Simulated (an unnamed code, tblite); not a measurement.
Spin states of cis-[Mn(NCS)2(H2O)4]+ (C2H8MnN2O4S2⁺), formally d⁴, each relaxed with PBE-D4/def2-SVP in the unnamed code. Electronic energies in the gas phase.

The 6-31G sets use Cartesian d functions. The xTB rows come from tblite. B3LYP takes the VWN-RPA correlation. Correlated methods freeze 23 core orbitals; core or outer-core shells of Mn are correlated, in sets that lack core-valence functions. Single mean-field runs in def2-TZVP are fitted with def2-universal-jkfit. The name describes the triplet; other states may take another shape.

Triplet geometry:

```xyz
19

Mn    0.316   -0.065    0.090
N    -0.485    1.499   -0.473
C    -1.488    2.178   -0.627
S    -2.745    3.114   -0.861
O     1.459   -1.696    0.724
H     0.860   -2.471    0.780
H     1.829   -1.590    1.626
N    -1.160   -1.174    0.038
C    -2.268   -1.416   -0.416
S    -3.709   -1.794   -0.955
O     2.125    0.971    0.262
H     1.959    1.903    0.003
H     2.821    0.653   -0.350
O    -0.063    0.309    2.032
H    -0.914   -0.142    2.227
H    -0.223    1.258    2.221
O     0.826   -0.468   -1.814
H     0.414    0.239   -2.359
H     0.445   -1.307   -2.149
```

Quintet geometry (C2 within 0.1 Å):

```xyz
19

Mn   -0.1037    0.0534   -0.1281
N     0.2885   -1.6693    0.4892
C     0.9584   -2.2133    1.3575
S     1.8096   -2.9588    2.4596
O    -0.6627    1.9015   -1.0480
H    -0.1307    2.5909   -0.5946
H    -1.5791    2.0493   -0.7237
N     0.9687    1.0337    1.0518
C     1.7538    0.8363    1.9701
S     2.7705    0.6301    3.1611
O    -1.4465   -0.8316   -1.5381
H    -1.4412   -1.7926   -1.3370
H    -0.9641   -0.7592   -2.3918
O    -2.0748    0.6233    0.9301
H    -1.9558    0.8519    1.8740
H    -2.8439    0.0194    0.9086
O     1.1719   -0.1636   -2.0390
H     1.8919   -0.8203   -1.9509
H     1.5893    0.6191   -2.4509
```

Run but left out: HF/6-31G, HF/def2-SVP, HF/def2-TZVP, MP2/def2-SVP, MP2/def2-TZVP (triplet: ⟨S²⟩ 2.42 to 2.48, where a pure state has 2.00); PBE0-D4/def2-TZVP, BHLYP-D4/def2-TZVP, CCSD/def2-SVP, CCSD(T)/def2-SVP (quintet: ⟨S²⟩ 6.31 to 7.17, where a pure state has 6.00).

Only these spin states were relaxed.

| level | quintet − triplet (kJ/mol) | lowest of these | remarks |
| --- | --- | --- | --- |
| GFN1-xTB | 85.4 | triplet | – |
| GFN2-xTB | 72.5 | triplet | – |
| PBE-D4/def2-TZVP | -76.4 | quintet | – |
| r2SCAN-D4/def2-TZVP | -104.6 | quintet | spin-contaminated (⟨S²⟩ 2.16) (triplet), spin-contaminated (⟨S²⟩ 6.22) (quintet) |
| B97M-V/def2-TZVP | -97.3 | quintet | spin-contaminated (⟨S²⟩ 6.25) (quintet) |
| B3LYP-D4/6-31G | -96.6 | quintet | spin-contaminated (⟨S²⟩ 6.20) (quintet) |
| RPA@PBE/def2-TZVP | -110.5 | quintet | – |

```
  state  donor atoms  mean metal–ligand distance (Å)  range (Å)  Mulliken spin on the metal (PBE0)
triplet            6                           1.983  1.84–2.09                               1.99
quintet            6                           2.106  1.87–2.31                               4.32
```

⟨S²⟩ at PBE0-D4/def2-TZVP: triplet 2.12 (pure 2.00), quintet 6.31 (pure 6.00).

The xTB methods have no term that favours high spin, so they put low spin too low.

Time and hardware (inputs of 19 atoms; wall time, on 2 threads of AMD EPYC 7R13, plus one NVIDIA H100 GPU): B3LYP-D4/6-31G single point in the unnamed code (2 runs), 2.3 to 3.7 s each on one NVIDIA H100 GPU, with 2 threads; PBE-D4/def2-TZVP single point in the unnamed code (2 runs), 3.1 to 7.5 s each on one NVIDIA H100 GPU, with 2 threads; r2SCAN-D4/def2-TZVP single point in the unnamed code (2 runs), 4.5 to 8.5 s each on one NVIDIA H100 GPU, with 2 threads; B97M-V/def2-TZVP single point in the unnamed code (2 runs), 4.7 to 16 s each on one NVIDIA H100 GPU, with 2 threads; PBE-D4/def2-SVP relaxation in the unnamed code (2 runs), 27 s to 2.1 min each on one NVIDIA H100 GPU, with 2 threads. The hosts and some GPUs were shared with other jobs. The unnamed code was a development build.
